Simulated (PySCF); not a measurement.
**4-methoxyphenylboronic acid, C₇H₉BO₃**

Geometry:
```tsv
atom	x (Å)	y (Å)	z (Å)
C1	3.141	-0.544	-0.514
O2	2.118	-1.443	-0.192
C3	0.852	-0.989	-0.116
C4	-0.127	-1.934	0.226
C5	-1.454	-1.554	0.326
C6	-1.865	-0.228	0.091
B7	-3.376	0.160	0.217
O8	-3.862	1.417	-0.012
O9	-4.265	-0.807	0.576
C10	-0.869	0.693	-0.249
C11	0.475	0.338	-0.357
H12	3.002	-0.104	-1.517
H13	3.217	0.274	0.224
H14	4.077	-1.117	-0.505
H15	0.192	-2.962	0.409
H16	-2.209	-2.297	0.595
H17	-3.184	2.048	-0.267
H18	-5.161	-0.457	0.619
H19	-1.126	1.741	-0.443
H20	1.214	1.093	-0.625
```

The calculation used quadratic response CAM-B3LYP/def2-SVPD first hyperpolarisability, Taylor convention, gas phase (PySCF 2.14.0). Geometry: PBE0-D3(BJ)/def2-SVP.

Question: Give the tensor of the second harmonic β(−2ω;ω,ω) at 1064 nm in the axes of these coordinates.

Answer: In au, Taylor convention; rows are the first index (the induced dipole):
```tsv
	xx	yy	zz	xy	xz	yz
x	+645.1	-37.0	-1.1	-209.0	-42.7	+32.7
y	-203.8	+9.3	-34.2	-28.1	+29.6	-13.2
z	-44.1	-12.0	+23.4	+30.3	-2.2	-34.8
```
Norm of βᵢ = ⅓ Σⱼ (βᵢⱼⱼ + βⱼᵢⱼ + βⱼⱼᵢ): 655.6 au, hyper-Rayleigh value 293.6 au.

The PySCF run behind this (20 atoms in its input) took 1.9 min (wall time) on one thread of Arm Neoverse V1, with a peak memory of 1.4 GiB. The host was shared, so the time is rough.
